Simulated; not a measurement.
The input (input.yaml):

```yaml
crystal:
  periodic: [false, false, false]
  atoms:
    - { symbol: Si, position_ang: [-0.261623, 0.069049, 0.373176] }
    - { symbol: H, position_ang: [0.896363, -0.009568, 1.520453] }
    - { symbol: "N", position_ang: [1.687958, -0.044061, 0.359634] }
    - { symbol: H, position_ang: [2.180354, -0.901615, 0.09146] }
    - { symbol: H, position_ang: [2.258822, 0.7857, 0.173944] }
    - { symbol: "N", position_ang: [-0.60608, 1.42115, -0.692458] }
    - { symbol: H, position_ang: [-1.417716, 1.311116, -1.297936] }
    - { symbol: H, position_ang: [-0.618201, 2.353401, -0.286478] }
    - { symbol: "N", position_ang: [-0.851837, -1.32195, -0.480649] }
    - { symbol: H, position_ang: [-1.07254, -2.182149, 0.007204] }
    - { symbol: H, position_ang: [-0.660801, -1.481073, -1.468048] }
basis:
  gaussian: { orbitals: def2-SVP }
hamiltonian:
  xc: b3lyp
md:
  timestep: 0.5
  n_steps: 200
  ensemble: nve
  temperature: 300.0
  initial_velocities: maxwell_boltzmann
  seed: 2187
```

Command:

```bash
$ dft run input.yaml --threads 2 --pin off --max-ram 3072MiB --backend cpu --events-out ev --progress --plain --runs-dir out
```

Hardware: 2 threads of Arm Neoverse V1, with other jobs on the host.

Roughly how long does this run take, and how much memory?

6.2 min, with a peak of 0.19 GiB, for 201 ionic steps.
